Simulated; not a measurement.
Task: Db2+, 103 electrons, occupied as [Rn] 5f14 6d2 7s1. All-electron calculation, Dirac Kohn-Sham, exchange-only B88, spin-unpolarised, spherical densities, point nucleus; open shells are shared between the two j in proportion to 2j + 1. Program: a radial shooting solver on a logarithmic mesh with Libxc functionals.

Spin-orbit splittings of the eigenvalues, e(l+1/2) - e(l-1/2), with zeta = 2 splitting/(2l+1) and mean radii in bohr:

| shell | occ. | splitting (eV) | zeta (eV) | <r> j=l-1/2 | <r> j=l+1/2 |
|---|---|---|---|---|---|
| 2p | 6 | 7595 | 5063 | 0.03589 | 0.04810 |
| 3p | 6 | 1810 | 1207 | 0.1110 | 0.1328 |
| 3d | 10 | 331.9 | 132.7 | 0.1136 | 0.1197 |
| 4p | 6 | 502.0 | 334.7 | 0.2530 | 0.2937 |
| 4d | 10 | 85.88 | 34.35 | 0.2862 | 0.2975 |
| 4f | 14 | 24.52 | 7.007 | 0.2782 | 0.2835 |
| 5p | 6 | 135.8 | 90.55 | 0.5281 | 0.6120 |
| 5d | 10 | 19.70 | 7.881 | 0.6599 | 0.6873 |
| 5f | 14 | 3.334 | 0.9525 | 0.8878 | 0.9141 |
| 6p | 6 | 22.87 | 15.25 | 1.218 | 1.480 |
| 6d | 2 | ? | ? | 2.117 | 2.250 |
| 7p | 0 | 2.631 | 1.754 | 3.308 | 3.919 |

Estimate the 6d splitting.

Result: 1.456 eV (zeta = 0.5823 eV).

Timing: the calculation behind this took 0.26 s of wall time on one thread of Arm Neoverse V2. The host was shared, so the time is rough.
